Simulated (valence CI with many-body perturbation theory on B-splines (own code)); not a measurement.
Results of a calculation; reference values are marked as such.
# Cm LXXXIII: what each term of the Hamiltonian does

Level of theory: valence CI with perturbative core correlation (CI+MBPT): four valence electrons over a frozen Dirac-Fock core [Ne], a basis of 11 s, 11 p, 9 d, 7 f, 5 g, 2 h, 1 i functions for each j, with the one-electron correlation potential Σ1 (screened to all orders), the two-electron term Σ2, the three-electron term Σ3, Breit, model QED; selected single and double excitations, second order for the rest (own B-spline code, finite nucleus).

The last digits are not significant, and no measured levels were compared; by estimate large intervals hold to a few tenths of a per cent, small ones and those within an open d or f shell to about a per cent.

Each rung adds one term. CI alone is the Dirac-Coulomb CI over the frozen core; QED comes last and gives the full result, which names the levels. Energies are above (3s^2 3p1/2^2) J=0 on the same rung, in eV.

Levels are named by their leading jj configuration (3d3/2^4 stands for four electrons in 3d with j = 3/2), which in mixed levels can hold well under half, so a name can repeat and another be missing. Letters in brackets count levels of one name in rising energy.

```csv
Level,CI alone,Σ1,Σ2,Σ3,Breit,QED,Full
(3s^2 3p1/2 3p3/2) J=1,1297.2,+0.42,+0.30,0.00,-14.91,+0.47,1283.5
(3s^2 3p1/2 3p3/2) J=2,1310.4,+0.42,+0.26,-0.02,-16.10,+0.46,1295.4
(3s 3p1/2^2 3p3/2) J=2,1563.1,+0.05,+0.16,+0.07,-5.00,-10.81,1547.6
(3s 3p1/2^2 3p3/2) J=1,1595.0,+0.06,-0.06,+0.02,-7.19,-8.54,1579.3
(3s^2 3p1/2 3d3/2) J=2,1609.5,+0.08,0.00,-0.10,-16.90,-2.78,1589.8
(3s^2 3p1/2 3d3/2) J=1,1680.0,+0.08,-0.84,-0.20,-12.41,-5.15,1661.4
(3s 3p1/2^2 3d3/2) J=1,1879.6,-0.29,-0.21,-0.07,-4.28,-14.12,1860.7
(3s 3p1/2^2 3d3/2) J=2,1891.6,-0.29,-0.25,-0.10,-5.22,-14.11,1871.6
(3s^2 3p1/2 3d5/2) J=2,1911.4,+0.39,-0.31,-0.18,-21.26,-2.04,1888.0
(3s^2 3p1/2 3d5/2) J=3,1916.6,+0.39,-0.20,-0.20,-23.27,-1.96,1891.4
(3s 3p1/2^2 3d5/2) J=3,2178.0,+0.02,-0.44,-0.14,-11.42,-13.49,2152.5
(3s 3p1/2^2 3d5/2) J=2,2197.6,+0.01,-0.47,-0.20,-10.57,-13.51,2172.8
(3s^2 3p3/2^2) J=2,2618.1,+0.84,+0.55,-0.02,-29.82,+0.81,2590.4
(3s^2 3p3/2^2) J=0,2644.9,+0.84,+0.49,-0.05,-28.41,+0.80,2618.6
(3s 3p1/2 3p3/2^2) J=2 [a],2842.6,+0.47,+0.64,+0.07,-19.49,-10.13,2814.2
(3s 3p1/2 3p3/2^2) J=3,2872.9,+0.47,+0.46,+0.05,-21.72,-10.17,2842.0
(3s 3p1/2 3p3/2^2) J=0,2880.9,+0.47,+0.58,+0.04,-19.93,-8.75,2853.3
(3s 3p1/2 3p3/2^2) J=2 [b],2901.6,+0.48,+0.24,0.00,-24.19,-7.22,2870.9
(3s 3p1/2 3p3/2^2) J=1 [a],2904.8,+0.48,+0.25,0.00,-22.35,-8.04,2875.1
(3s 3p1/2 3p3/2^2) J=1 [b],2924.4,+0.47,-0.09,0.00,-18.84,-10.55,2895.4
(3s^2 3p3/2 3d3/2) J=3,2960.5,+0.50,-0.10,-0.17,-31.69,-2.59,2926.5
(3s^2 3p3/2 3d3/2) J=1,2973.4,+0.50,-0.41,-0.15,-26.94,-4.88,2941.5
(3s^2 3p3/2 3d3/2) J=0,2972.7,+0.50,-0.29,-0.16,-26.88,-4.12,2941.7
(3s^2 3p3/2 3d3/2) J=2,2976.2,+0.49,-0.54,-0.14,-26.10,-6.10,2943.8
(3s 3p1/2 3p3/2 3d3/2) J=2 [a],3137.2,+0.13,+0.44,+0.02,-18.78,-14.22,3104.8
(3s 3p1/2 3p3/2 3d3/2) J=0,3142.7,+0.13,+0.48,0.00,-17.97,-13.79,3111.6
(3s 3p1/2 3p3/2 3d3/2) J=1 [a],3147.0,+0.13,+0.39,-0.02,-19.32,-13.66,3114.5
(3s 3p1/2 3p3/2 3d3/2) J=3 [a],3157.5,+0.13,+0.35,-0.03,-21.60,-13.63,3122.7
(3p1/2^2 3p3/2^2) J=2,3177.1,+0.12,-0.08,+0.03,-14.58,-17.78,3144.8
(3s 3p1/2 3p3/2 3d3/2) J=4,3184.4,+0.13,+0.25,-0.07,-23.76,-13.62,3147.3
(3s^2 3p3/2 3d5/2) J=4,3200.9,+0.81,+0.34,-0.11,-37.42,-1.59,3162.9
```

The middle columns are the shifts that each term adds.

Problem. How does the ionisation energy move along the ladder, and which term matters most?

Solution. CI alone 12772, + Σ1 12774, + Σ2 12774, + Σ3 12774, + Breit 12746, + QED 12744 eV. The largest step is Breit, -28 eV. NIST lists 12740 ± 170 eV (theoretical).

Cost: the run behind this took 3.8 min (wall time) on one thread of Arm Neoverse V1. The host was shared with other jobs.
